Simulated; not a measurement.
Gas-phase electronic energies from the program, PBE0-D4/def2-TZVP geometries. CCSD(T)/CBS adds triple-zeta CCSD(T) − MP2 to the extrapolated MP2 energy (def2 sets, frozen cores). DFT in def2-TZVPP. def2 core potentials past Kr. For Te outer-core shells are correlated without core-valence functions, which leaves a few kJ/mol of doubt a bond. Scalar relativity is left out up to krypton. One conformer a species, not always the lowest.

Consider the formal exchange of groups at a Te–Si bond: `C#C[SiH2][Te]C` + `[CH3][ZnH]` → `[CH3][Zn][Te]C` + `C#C[SiH3]`.

| species | ωB97X-V energy (Eh) |
| --- | --- |
| `C#C[SiH2][Te]C` | -675.35804 |
| `[CH3][ZnH]` | -1819.72099 |
| `[CH3][Zn][Te]C` | -2127.09526 |
| `C#C[SiH3]` | -368.00470 |

(1) Work out ΔE.

Largest T1 diagnostic among the species: 0.014.

## Answers

(1) ΔE = (-2127.09526) + (-368.00470) − (-675.35804) − (-1819.72099) = -0.02093 Eh = -13.1 kcal/mol. CCSD(T)/CBS gives -14.5 kcal/mol.

In def2-TZVPP, CCSD(T) changes the Hartree–Fock value by +6.1 kcal/mol (the triples alone add +0.8 kcal/mol) and MP2 changes it by +6.5 kcal/mol. The D4 term adds +2.2 kcal/mol with B3LYP and +1.3 kcal/mol with PBE0; it sums over pairs of atoms, weighted by their polarisabilities, and B3LYP, whose exchange is more repulsive, gets the larger term. From PBE to PBE0 (25 % exact exchange), in def2-TZVPP and without D4, ΔE moves by −1.0 kcal/mol.

B3LYP here is the variant with VWN-RPA as its local correlation; programs differ in this.

Wall-clock times of runs on species here (6 to 11 atoms): PBE0-D4/def2-TZVPP single point (4 runs), 0.85 to 4.2 s each; wB97X-V/def2-TZVPP single point (4 runs), 2.5 to 11 s each; PBE0-D4/def2-TZVP relaxation (4 runs), 3.7 to 88 s each; CCSD(T)/def2-TZVPP single point (2 runs), 6.5 s to 6.1 min each. They ran on 2 to 4 threads of various Arm Neoverse and Intel Xeon processors (where recorded). Some hosts were shared, so the times are rough. The program was a development build.
